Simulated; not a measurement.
Values are calculated unless marked as measured or tabulated.
Xe IV, 51 electrons, occupied as [Kr] 4d10 5s1.5 5p3 6p0.5 (fractional occupations, a model configuration). Code: a radial shooting solver on a logarithmic mesh with Libxc functionals. Model: scalar-relativistic Kohn-Sham, r2SCAN, spin-polarised, spherical densities, finite nucleus; open shells are filled with parallel spins first (spin-orbit coupling, left out, can overturn this in heavy ions); meta-GGA in the generalised Kohn-Sham scheme; Fermi nuclear charge, rms radius 4.7859 fm.

Local quantities along the radius. ELF = 1/(1 + alpha^2) is the electron localisation function; alpha = (tau - tau_W)/tau_unif compares the Pauli kinetic energy density with that of the uniform gas (summed over spins); s = |grad rho|/(2 (3 pi^2)^(1/3) rho^(4/3)) is the reduced gradient; 4 pi r^2 rho is in e/bohr. tau is taken from the large components.

r (bohr)    ELF    alpha       s  4 pi r^2 rho
0.002687  0.999  0.02719  0.5547         10.75
0.003641  0.999  0.03108  0.5289         16.95
0.004934  0.999  0.03779  0.5198         25.76
0.006688  0.998  0.04969  0.5271         37.28
0.009063  0.995  0.07225  0.5520         50.50
0.01228   0.986   0.1193  0.5967         62.71
0.01665   0.950   0.2291  0.6604         69.80
0.02256   0.797   0.5048  0.7213         68.85
0.03058   0.459    1.086  0.6866         62.93
0.04144   0.321    1.453  0.4551         62.68
0.05616   0.525   0.9520  0.2838         75.86
0.07612   0.740   0.5926  0.3464         90.51
0.1032    0.664   0.7121  0.4893         84.43
0.1409    0.343    1.383  0.4409         66.60
0.191     0.486    1.028  0.2153         70.73
0.2589    0.756   0.5680  0.3552         75.45
0.3508    0.573   0.8638  0.6619         46.80
0.4754    0.194    2.039  0.4036         25.46
0.6444    0.696   0.6614  0.2347         29.73
0.8733    0.721   0.6222  0.5549         23.03
1.184     0.356    1.346  0.8322         9.942
1.604     0.467    1.068  0.7126         4.840
2.174     0.754   0.5715   1.093         2.487
2.946     0.169    2.220   2.125        0.6735
3.993     0.045    4.603   1.492        0.2225
5.411     0.201    1.992   2.740        0.1060
7.334     0.035    5.285   8.805       0.01467
9.939     0.000    50.19   42.41     0.0003655

On this mesh the ELF has minima near r = 0.041, 0.16, 0.48, 1.4, 3.4 bohr, which separate the shells, and maxima near 0.089 (0.74), 0.26 (0.76), 0.75 (0.77), 2.2 (0.75), 5.4 (0.20).

The run behind this took 0.2 s (wall time) on one thread of Arm Neoverse V2. The host was shared, so the time is rough.
